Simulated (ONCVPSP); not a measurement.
## Transferability test, ONCV potential for aluminium (Al)

ONCVPSP 4.0.1 input, shortened (lines: element, Z, core and valence counts, functional; n l f; lmax; l rc ep ncon nbas qcut; lloc lpopt rc5 dvloc0; l nproj debl; icmod fcfact rcfact), PBE, scalar-relativistic:

```
  Al 13.00    1    4        4      upf
    1    0    2.00
    2    0    2.00
    2    1    6.00
    3    0    2.00
    3    1    1.00
    2
    0    1.25    0.00    5    9    7.70
    1    1.20    0.00    4    9   10.90
    2    1.10    0.03    4    8    7.40
    4    5    1.05    0.00
    0    3    0.30
    1    2    0.60
    2    2    3.20
    3    2.00    1.05
```

Energies are relative to the spin-unpolarised reference configuration 2s2 2p6 3s2 3p1; without spin polarisation the order of configurations can differ from experiment. Not all tests gave a result: 1 of 4 tests not solved or not reliable.

```csv
valence configuration,charge,ΔE all-electron (eV),error AE − PS (meV)
2s2 2p6 3s2 3p0,+1,5.761,+0.3
2s2 2p6 3s1 3p0,+2,24.987,-0.8
2s2 2p6 3s1 3p2,0,5.139,-0.7
```

Note: ghosts flagged at negative energy: s at -6004.3 eV; no localised positive-energy state flagged. A true bound ghost makes a file unfit for plane-wave use.

Timing: the ONCVPSP run behind this took 3.9 s on one thread (processor not recorded).
